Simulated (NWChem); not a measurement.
System: C2H8BFO; SMILES of its parts CB(C)F.O

Input file for NWChem:

```
start job
memory heap 200 mb stack 900 mb global 1100 mb
geometry units angstroms noautoz
  B      0.006949     0.227766     0.128917
  F     -0.007437    -0.224401     1.441789
  C      1.407429     0.807164    -0.356691
  H      2.265423     0.184687    -0.047819
  H      1.560992     1.795424     0.108715
  H      1.460037     0.953370    -1.446756
  C     -1.355879     0.889613    -0.358531
  H     -2.249905     0.319364    -0.050976
  H     -1.398178     1.038951    -1.448624
  H     -1.450935     1.885174     0.106937
  O     -0.040603    -1.381931    -0.686762
  H     -0.824131    -1.818420    -0.322732
  H      0.712822    -1.865637    -0.318788
end
basis spherical
  * library 6-31g*
end
dft
  xc scan
  grid coarse
  iterations 150
  mulliken
end
task dft gradient
```

Output (shortened):

```
             Northwest Computational Chemistry Package (NWChem) 7.3.0
             --------------------------------------------------------

 C1  symmetry detected

                             Geometry "geometry" -> ""
                             -------------------------

 Output coordinates in angstroms (scale by  1.889725989 to convert to a.u.)

  No.       Tag          Charge          X              Y              Z
 ---- ---------------- ---------- -------------- -------------- --------------
    1 B                    5.0000     0.21849173    -0.00131657     0.10322606
    2 F                    9.0000    -0.13602296     0.00029450     1.44583977
    3 C                    6.0000     0.79424533    -1.38662934    -0.42807208
    4 H                    1.0000     0.21710905    -2.25992990    -0.07694092
    5 H                    1.0000     1.81750442    -1.51672926    -0.03710276
    6 H                    1.0000     0.86104319    -1.43419546    -1.52609804
    7 C                    6.0000     0.80953525     1.37786663    -0.42730993
    8 H                    1.0000     0.24203518     2.25733834    -0.07584206
    9 H                    1.0000     0.87716019     1.42525557    -1.52529670
   10 H                    1.0000     1.83407004     1.49648944    -0.03603650
   11 O                    8.0000    -1.44755840     0.00815610    -0.59168767
   12 H                    1.0000    -1.87487318     0.78034094    -0.19408325
   13 H                    1.0000    -1.88451720    -0.75730981    -0.19149454

 Effective nuclear repulsion energy (a.u.)     185.6958024688

                                 NWChem DFT Module
                                 -----------------

 Summary of "ao basis" -> "ao basis" (spherical)
 ------------------------------------------------------------------------------
       Tag                 Description            Shells   Functions and Types
 ---------------- ------------------------------  ------  ---------------------
 B                           6-31g*                  6       14   3s2p1d
 F                           6-31g*                  6       14   3s2p1d
 C                           6-31g*                  6       14   3s2p1d
 H                           6-31g*                  2        2   2s
 O                           6-31g*                  6       14   3s2p1d

            General Information
            -------------------
          SCF calculation type: DFT
          Wavefunction type:  closed shell.
          No. of atoms     :    13
          No. of electrons :    42
           Alpha electrons :    21
            Beta electrons :    21
          Charge           :     0
          Spin multiplicity:     1
          Use of symmetry is: off; symmetry adaption is: off
          Maximum number of iterations: 150
          AO basis - number of functions:    86
                     number of shells:    46
          Convergence on energy requested:  1.00D-06
          Convergence on density requested:  1.00D-05
          Convergence on gradient requested:  5.00D-04

              XC Information
              --------------
                         SCAN Method XC Functional
                  SCAN metaGGA Exchange Functional  1.000
                        SCAN Correlation Potential  1.000

             Grid Information
             ----------------
          Grid used for XC integration:  coarse
          Radial quadrature: Mura-Knowles
          Angular quadrature: Lebedev.
          Tag              B.-S. Rad. Rad. Pts. Rad. Cut. Ang. Pts.
          ---              ---------- --------- --------- ---------
          B                   0.85       35           7.0       302
          F                   0.50       35           9.0       302
          C                   0.70       35          10.0       302
          H                   0.35       35          11.0       302
          O                   0.60       35           9.0       302
          Grid pruning is: on
          Number of quadrature shells:   455
          Spatial weights used:  Erf1

      Superposition of Atomic Density Guess
      -------------------------------------

 Sum of atomic energies:        -277.95914136

      Non-variational initial energy
      ------------------------------

 Total energy =    -280.272302
 1-e energy   =    -748.199153
 2-e energy   =     282.231049
 HOMO         =      -0.345475
 LUMO         =       0.092288

     ---------------------------------------------
      Total Density - Mulliken Population Analysis
     ---------------------------------------------

[...]

                         DFT ENERGY GRADIENTS

    atom               coordinates                        gradient
                 x          y          z           x          y          z
   1 B       0.412890  -0.002488   0.195069   -0.002868   0.000007  -0.002111
   2 F      -0.257046   0.000557   2.732241    0.000262  -0.000000   0.000690
   3 C       1.500906  -2.620350  -0.808939    0.000016  -0.000396   0.000287
   4 H       0.410277  -4.270648  -0.145397   -0.001319  -0.001641   0.001022
   5 H       3.434585  -2.866203  -0.070114    0.002446   0.000037   0.001194
   6 H       1.627136  -2.710236  -2.883907    0.000262   0.000338  -0.002614
   7 C       1.529800   2.603790  -0.807499    0.000017   0.000391   0.000286
   8 H       0.457380   4.265751  -0.143321   -0.001294   0.001659   0.001024
   9 H       1.657592   2.693342  -2.882393    0.000262  -0.000342  -0.002614
  10 H       3.465890   2.827955  -0.068099    0.002447  -0.000059   0.001197
  11 O      -2.735489   0.015413  -1.118128   -0.004593   0.000067   0.008584
  12 H      -3.542997   1.474631  -0.366764    0.002156  -0.006241  -0.003470
  13 H      -3.561221  -1.431108  -0.361872    0.002208   0.006180  -0.003475
```

Level: SCAN/6-31G* (spherical d). All runs use the structure optimised with PBE0/def2-SVP. Not confirmed as a minimum by frequencies.
